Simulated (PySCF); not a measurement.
Constitutional and geometric isomers with formula C2H10Si2. Gas-phase values, no solvent. One relaxed conformer stands for each flexible species; it need not be the lowest. Strings in code marks are SMILES.

These are PBE-D3(BJ)/def2-TZVP // TPSSh-D3(BJ)/def2-TZVP run with PySCF 2.14.0 values and carry that method's errors. Delta-SCF ions had no search for a lower state. Excitations are Tamm–Dancoff values on a coarser integration grid. The basis has no diffuse functions, so Rydberg states are missing or too high.

| species | S1–T1 gap (TDA) (eV) | HOMO–LUMO gap (eV) | vertical ionisation energy (Delta-SCF) (eV) | S1 oscillator strength |
|---|---|---|---|---|
| `C[SiH2][SiH2]C` (C–Si–Si–C torsion 180°) | 0.70 | 5.85 | 9.40 | 0.029 |
| `[SiH](C)(C)[SiH3]` | 0.79 | 6.22 | 9.45 | 0.021 |
| `CC([SiH3])[SiH3]` | 0.38 | 6.59 | 9.90 | 0.049 |
| `[SiH2](CC)[SiH3]` (C–C–Si–Si torsion 60°) | 0.81 | 6.16 | 9.60 | 0.032 |
| `C[SiH2]C[SiH3]` (C–Si–C–Si torsion 59°) | 0.38 | 7.06 | – | 0.050 |
| `[SiH3]CC[SiH3]` (Si–C–C–Si torsion 180°) | 0.36 | 6.41 | 9.62 | 0.000 |
